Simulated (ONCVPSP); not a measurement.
**Lr: one change to an ONCV potential, before and after**

Lr, optimised norm-conserving Vanderbilt (ONCV), made with ONCVPSP 4.0.1 (LDA (Perdew-Wang 92), fully relativistic). Core [Xe] 4f14, reference 5d10 5f14 6s2 6p6 7s2 7p1. Waves: 6s+7s: rc 2.10 bohr, ncon 3, nbas 7, qcut 6.6 1/bohr, 2 projectors; 6p+7p: rc 2.40 bohr, ncon 4, nbas 7, qcut 6.2 1/bohr, 2 projectors; 5d: rc 1.20 bohr, ncon 4, nbas 8, qcut 12.1 1/bohr, 2 projectors, debl 3.6 Ha; 5f: rc 1.20 bohr, ncon 5, nbas 9, qcut 17.1 1/bohr, 2 projectors, debl 2.1 Ha. Local part: polynomial inside 1.05 bohr (lpopt 5, dvloc0 2 Ha). Core correction: Teter function, fcfact 4.75, rcfact 1.3.

Open shells are filled in proportion to 2j + 1.

In the d channel the program set the typed energies aside and used -5.608, 0.250 Ha (j = l + 1/2; the other j can differ).

All-electron outer shells of the reference configuration (LDA (PZ), scalar-relativistic, ld1.x):

```tsv
shell	level (eV)	outermost node (bohr)	outermost maximum (bohr)
5p	-321.82	0.34	0.58
5d	-160.58	0.36	0.64
6s	-73.99	0.62	1.07
6p	-32.61	0.72	1.32
5f	-14.47	0.35	0.76
7s	-6.82	1.40	2.79
7p	-1.99	1.84	4.22
```

Change: p: nproj 3.

Cutoffs: the cutoffs (Ha) at which the residual kinetic energy of the hardest occupied pseudo-wave falls to 1 and 0.1 mHa per electron; they do not see the model core or the augmentation charge, which bear on the density cutoff. Errors are all-electron minus pseudo energies relative to the spin-unpolarised reference configuration.

Predict the effect on cutoff, ghosts and configuration errors.

The potential gets neither clearly harder nor softer (95 Ha and 108 Ha → 95 Ha and 108 Ha); the bound ghosts move from p, s to s; of the 3 tests that both files solve, the error grows in 0 and shrinks in 1 by more than 15 % and 0.3 meV (median size 0.4 → 0.5 meV); the range in which the p1/2 phases agree widens (upper end 1.8 → 4.6).

| quantity | base | changed |
| --- | --- | --- |
| cutoff, loose | 95 Ha | 95 Ha |
| cutoff, tight | 108 Ha | 108 Ha |
| bound ghosts | s, p3/2 | s |
| GHOST(+) flags under 300 eV | p1/2 at 49.9 eV | p3/2 at 77.9 eV, p1/2 at 139.4 eV |
| tests with a reliable result | 3 of 4 | 3 of 4 |
| error for 5d10 5f14 6s2 6p6 7s2 7p0, meV [ΔE 4.14 eV] | 0.0 | 0.0 |
| error for 5d10 5f14 6s2 6p6 7s1 7p0, meV [ΔE 19.30 eV] | +0.4 | +0.5 |
| error for 5d10 5f13 6s2 6p6 6d1 7s2 7p1, meV [ΔE 12.84 eV] | +93 | +47 |
| s: phases at 2.13 bohr within 0.05 rad from the reference energy up to (Ha; the scan ends near 5) | to the end of the scan | to the end of the scan |
| p3/2: phases at 2.43 bohr within 0.05 rad from the reference energy up to (Ha; the scan ends near 5) | to the end of the scan | to the end of the scan |
| p1/2: phases at 2.43 bohr within 0.05 rad from the reference energy up to (Ha; the scan ends near 5) | 1.8 | 4.6 |
| d5/2: phases at 1.22 bohr within 0.05 rad from the reference energy up to (Ha; the scan ends near 5) | to the end of the scan | to the end of the scan |
| d3/2: phases at 1.22 bohr within 0.05 rad from the reference energy up to (Ha; the scan ends near 5) | to the end of the scan | to the end of the scan |
| f7/2: phases at 1.22 bohr within 0.05 rad from the reference energy up to (Ha; the scan ends near 5) | to the end of the scan | to the end of the scan |
| f5/2: phases at 1.22 bohr within 0.05 rad from the reference energy up to (Ha; the scan ends near 5) | to the end of the scan | to the end of the scan |
| rms error of d²Exc/dni dnj with the model core, mHa | 3.46 | 3.46 |

 A true bound ghost makes a file unfit for plane-wave use even where its test errors are small: the radial tests pick states by their node count and pass the ghost by.

Of two timed runs behind this, the shorter took 13 s of wall time and the longer 14 s, on one thread (processor not recorded).
